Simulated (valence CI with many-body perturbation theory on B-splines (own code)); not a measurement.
Ds71+ in three bases

Calculated by configuration interaction combined with many-body perturbation theory (CI+MBPT): three valence electrons over a frozen Dirac-Fock core [Kr], radial functions for each j: 7 s, 7 p, 8 d, 6 f, 4 g, 1 h, with the one-electron correlation potential Σ1 (screened to all orders), the two-electron term Σ2, the three-electron term Σ3, Breit, model QED; selected single and double excitations, second order for the rest, scaled by the run's own slope (own B-spline code, finite nucleus).

No measured spectrum was set against this ion. As an estimate, large intervals hold to a few tenths of a per cent, small ones and those within an open d or f shell to about a per cent. The list stops below the first excitations out of the core. Only levels of the ground parity were solved; by the run's estimate the other parity begins above the list, which can be wrong where configurations are misplaced.

The reference run has the lowest level (4d3/2^3) J=3/2 and an ionisation energy of 5399.09 eV. Its largest variational space holds 4293 state functions.

Levels are named by their leading jj configuration (3d3/2^4 stands for four electrons in 3d with j = 3/2), which in mixed levels can hold well under half, so a name can repeat and another be missing. Letters in brackets count levels of one name in rising energy.

Changed runs:
A. basis 6 s, 6 p, 5 d, 5 f, 1 g
B. basis 5 s, 5 p, 4 d, 4 f

Excitation energies of the reference run in cm⁻¹, and shifts in cm⁻¹:

```tsv
Level	Reference	A	B
(4d3/2^2 4d5/2) J=5/2 [a]	1131870	-212	-618
(4d3/2^2 4d5/2) J=3/2	1160800	-181	-288
(4d3/2^2 4d5/2) J=9/2	1187620	+8.8	+184
(4d3/2^2 4d5/2) J=7/2	1192290	-20	+99
(4d3/2^2 4d5/2) J=1/2	1192360	-94	+77
(4d3/2^2 4d5/2) J=5/2 [b]	1328350	+118	+828
Ionisation energy (eV)	5399.09	-0.05	-0.14
```

Cost: 3 timed runs behind this took 30 to 37 s of wall time each, on one thread of Intel Xeon Platinum 8488C (Sapphire Rapids). The hosts were shared, so the times are rough.
